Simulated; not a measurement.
Species: Pu+. Configuration: [Xe] 4f14 5d10 5f6.5 6s1.5 6p6 7s1 (fractional occupations, a model configuration). Calculated with a radial shooting solver on a logarithmic mesh with Libxc functionals: scalar-relativistic Kohn-Sham, XLYP, spin-polarised, spherical densities, point nucleus; open shells are filled with parallel spins first (spin-orbit coupling, left out, can overturn this in heavy ions).

Unscreened Slater integrals over Kohn-Sham orbitals (eV). They are taken over the spin-up orbitals.

\begin{tabular}{lr}
integral & value \\ \hline
F0(5f,5f) & 17.965 \\
F2(5f,5f) & 8.6936 \\
F4(5f,5f) & 5.5958 \\
F6(5f,5f) & 4.0792 \\
F0(5f,7s) & 8.2667 \\
G3(5f,7s) & 0.61489 \\
F0(5f,6p) & 15.212 \\
F2(5f,6p) & 6.9337 \\
G2(5f,6p) & 4.9807 \\
G4(5f,6p) & 3.5921 \\
F0(5f,6s) & 17.468 \\
G3(5f,6s) & 5.7409 \\
F0(7s,7s) & 6.6120 \\
F0(7s,6p) & 8.0726 \\
G1(7s,6p) & 0.83527 \\
F0(7s,6s) & 8.2672 \\
G0(7s,6s) & 0.32825 \\
F0(6p,6p) & 13.891 \\
F2(6p,6p) & 7.5681 \\
F0(6p,6s) & 15.255 \\
G1(6p,6s) & 9.3962 \\
F0(6s,6s) & 17.317 \\
\end{tabular}

Derived for the open shells (J is the average intra-shell exchange parameter used in DFT+U). 5f: F4/F2 = 0.644, F6/F2 = 0.469, J = (286 F2 + 195 F4 + 250 F6)/6435 = 0.7144 eV.

The run behind this needed 0.52 s of wall time on one thread of Arm Neoverse N1. The host was shared, so the time is rough.
